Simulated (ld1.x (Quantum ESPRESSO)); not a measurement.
# PBE TM dataset for curium, scalar-relativistic all-electron reference.

```
Element                 : Cm
Generator               : ld1.x (Quantum ESPRESSO) 7.5
Type                    : norm-conserving Troullier–Martins (Kleinman–Bylander form)
Functional              : PBE
Relativity              : scalar-relativistic
Frozen core             : [Xe] 4f14 5d10
Valence charge          : 18
Reference configuration : 5f7 6s2 6p6 6d1 7s0 7p0 (charge +2)
Partial waves           : 6p (bound): rc 1.65 bohr; 6d (bound): rc 2.80 bohr; 5f (bound): rc 1.15 bohr; 6s (bound): rc 2.25 bohr
Local potential         : the s channel
Core correction         : Bessel-smoothed model core inside 1.15 bohr
```

Question: Does the generator finish with these settings?

Answer: Yes, a potential is produced.

Question: Estimate the cutoffs (Ry, on a coarse ladder) from which the occupation-weighted sum of valence levels, in a spherical-Bessel basis at the reference potential, stays within 10 and 1 mRy of its value at 400 Ry.

Answer: 160 Ry and 180 Ry.

Question: What does a ghost test show?

Answer: No extra level below or beside the all-electron valence levels (p, d, f, s tested).

Question: Which valence shell sets the plane-wave cutoff?

Answer: 5f: its level needs 160 Ry to come within 1 mRy, against 60 Ry for 6p.

Its largest configuration-test error is +6929 meV (5f6 6s2 6p6 6d1 7s2 7p0), which is poor. 1 of 7 tests not solved or not reliable. Not counted: 5f7 6s2 6p6 6d1 7s2 7p0 (solver errors, printed error -2439 eV).

Timing: the calculation behind this took 4.7 s of wall time on one thread (processor not recorded).
